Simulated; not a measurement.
Values are calculated unless marked as measured or tabulated.
All-electron atom: Cd I in [Kr] 4d10 5p2 (not the ground configuration).

Code: a radial shooting solver on a logarithmic mesh with Libxc functionals. Model: scalar-relativistic Kohn-Sham, PBE, spin-unpolarised, spherical densities, finite nucleus; Fermi nuclear charge, rms radius 4.6087 fm.

Energy parts (Ry):
part                        energy
total                 -11188.34441
kinetic                11641.73801
electron-nucleus      -27039.30198
Hartree                 4517.56109
exchange-correlation    -308.34153

Orbitals (lengths in bohr, moments of r in powers of bohr; <r^-3> diverges for s and p1/2):
orbital  occ.  eigenvalue (Ry)      <r>  <r^-3>
1s          2        -1949.768  0.03040       -
2s          2        -289.6888   0.1317       -
2p          6        -259.9681   0.1149    4068
3s          2        -54.20636   0.3583       -
3p          6        -44.45551   0.3571   735.8
3d         10        -29.19404   0.3347   100.8
4s          2         -8.05320   0.8793       -
4p          6         -5.19174   0.9600   124.7
4d         10         -1.12301    1.271   10.40
5p          2         -0.20446    3.906   5.355

The highest occupied level is 5p at -2.782 eV. The electron density at the nucleus is 1.637e+05 e/bohr^3 (large components only).

Run time: the run behind this needed 0.17 s of wall time on one thread (processor not recorded).
